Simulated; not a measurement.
System: H2BO2, charge 0, doublet. H2BO2 (SMILES [O]BO, doublet).
B3LYP-D3(BJ)/def2-TZVP minimum from the program:
```xyz
5

B     -0.2620    -0.1727    -0.2130
H     -1.0707    -0.8373    -0.8288
O     -0.2955     1.0810    -0.6439
O      0.5417    -0.6677     0.7646
H      0.4116    -1.6060     0.9287
```
Charge 0, spin multiplicity 2.

Atomisation energy term by term, kcal/mol (programs: the program). Open shells are spin-unrestricted; no spin-orbit coupling. Cores are frozen in correlated methods. Rows without X2C or -DK are non-relativistic. CBS(X,Y): correlation extrapolated as X^-3, Hartree-Fock from the larger set. A bracket is a step between two methods taken in the basis named. '+ core + X2C': CCSD(T) terms for core correlation (cc-pwCVTZ) and scalar relativity (cc-pVTZ-DK). Where a partner has so few electrons that a lower coupled-cluster level is exact, that level stands in.

```csv
term,basis,kcal/mol
Hartree-Fock,cc-pVQZ,340.67
CCSD correlation,"CBS(cc-pVTZ,cc-pVQZ)",114.34
(T),"CBS(cc-pVTZ,cc-pVQZ)",8.32
CCSDT(Q) - CCSD(T),cc-pVDZ,0.80
core correlation,cc-pwCVTZ,2.03
scalar relativity,"X2C, cc-pVTZ-DK",-0.49
minus zero-point energy,"B3LYP-D3(BJ)/def2-TZVP, harmonic",-17.86
sum: D0,,447.8
```
